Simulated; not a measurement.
1-ethyl-3-methylimidazolium tris(triflyl)methide, `CCn1cc[n+](C)c1.O=S(=O)([C-](S(=O)(=O)C(F)(F)F)S(=O)(=O)C(F)(F)F)C(F)(F)F`, relaxed as a singlet with RKS r2SCAN-D4/def2-SVP, starting from the GFN2-xTB geometry. Force threshold 0.03 eV/Å.

Single mean-field runs in def2-SVP are fitted with def2-universal-jkfit.

Start:

Cartesian coordinates in Å:
```
C -2.8758 -0.0640 3.8407
C -1.9124 0.5848 2.8517
N -0.7609 -0.2572 2.6246
C 0.4958 -0.0534 3.0964
C 1.2643 -1.0910 2.6629
N 0.4617 -1.9138 1.9415
C 0.8745 -3.1017 1.2491
C -0.7546 -1.3840 1.9187
H -3.7161 0.6008 4.0141
H -2.3844 -0.2538 4.7922
H -3.2570 -1.0033 3.4500
H -2.4009 0.7500 1.8885
H -1.5574 1.5416 3.2360
H 0.7593 0.8066 3.6760
H 2.3073 -1.2847 2.8039
H 0.9425 -2.8921 0.1765
H 0.1518 -3.9006 1.4116
H 1.8521 -3.4082 1.6122
H -1.5910 -1.7751 1.3749
O 1.4139 -1.1054 -3.7928
S 1.1639 -0.8840 -2.4083
O 0.8894 -2.0374 -1.5961
C -0.1200 0.2498 -2.2930
S -0.3443 0.7346 -0.6649
O 0.7069 0.1494 0.1299
O -1.6656 0.4525 -0.1721
C -0.1785 2.5946 -0.2590
F 0.8893 3.1880 -0.7554
F -0.0412 2.5802 1.0847
F -1.2628 3.3029 -0.5113
S 0.1846 1.5458 -3.3866
O 1.5738 1.7627 -3.6262
O -0.6219 2.6534 -2.9725
C -0.5709 0.9245 -5.0201
F -1.3466 -0.1312 -4.7813
F 0.3428 0.5935 -5.9132
F -1.3398 1.8744 -5.5505
C 2.7964 -0.1971 -1.6742
F 3.7661 -0.2781 -2.5716
F 2.7059 1.0647 -1.2631
F 3.1602 -0.9388 -0.6237
```

```csv
step,energy (eV),largest force component (eV/Å),SCF passes
1,-82688.3622,2.395,21
2,-82689.0085,1.226,21
3,-82689.2229,0.497,27
4,-82689.2567,0.527,27
5,-82689.3364,0.137,20
6,-82689.3613,0.168,21
7,-82689.3859,0.336,20
8,-82689.3993,0.470,20
9,-82689.4133,0.442,20
10,-82689.4279,0.431,20
11,-82689.4339,0.454,20
12,-82689.4410,0.340,22
13,-82689.4461,0.065,22
14,-82689.4480,0.039,21
15,-82689.4490,0.029,21
16,-82689.4494,0.027,21
```

Force components are those of the run's own axes.

End:

```xyz
41

C    -3.0587    0.2886    3.6501
C    -1.9344    0.6854    2.7090
N    -0.8806   -0.3342    2.6266
C     0.2843   -0.3642    3.3602
C     1.0047   -1.4412    2.9214
N     0.2610   -2.0521    1.9374
C     0.7550   -3.0683    1.0139
C    -0.8670   -1.3581    1.7641
H    -3.8115    1.0899    3.6781
H    -2.6920    0.1268    4.6755
H    -3.5579   -0.6313    3.3093
H    -2.2851    0.8486    1.6785
H    -1.4391    1.6130    3.0312
H     0.5064    0.3828    4.1179
H     1.9878   -1.8063    3.2067
H     1.2627   -2.5673    0.1728
H    -0.0933   -3.6492    0.6304
H     1.4391   -3.7355    1.5526
H    -1.6045   -1.5278    0.9828
O     1.9556   -0.5816   -4.0019
S     1.7337   -0.6163   -2.5564
O     1.4265   -1.8803   -1.8746
C     0.5880    0.6270   -2.2097
S    -0.0321    0.7284   -0.6296
O     0.9574    0.0424    0.2352
O    -1.4628    0.4097   -0.4484
C     0.0852    2.5357   -0.0439
F     0.9935    3.2136   -0.7187
F     0.4617    2.4680    1.2485
F    -1.0857    3.1425   -0.0902
S    -0.0919    1.6162   -3.4524
O     0.8970    2.1901   -4.3545
O    -1.0809    2.4470   -2.7474
C    -1.1261    0.4455   -4.5292
F    -1.4381   -0.6589   -3.8522
F    -0.4658    0.1170   -5.6264
F    -2.2469    1.0794   -4.8626
C     3.3683   -0.0503   -1.7610
F     4.3406   -0.2151   -2.6496
F     3.3103    1.2286   -1.4070
F     3.6355   -0.7885   -0.6863
```

By distances, no bond broke or formed. The bond that changes most is S24–O25, from 1.44 to 1.48 Å (atoms count from 1).

The force fell under the threshold at step 15, but the optimiser went on. No frequencies were taken in this run, so the end may be a saddle point.

Hardware: 2 threads of AMD EPYC 7R13 on a shared host and a share (18 GiB) of an NVIDIA H100 80GB HBM3. Wall time 98 s, peak host memory 1.1 GiB.
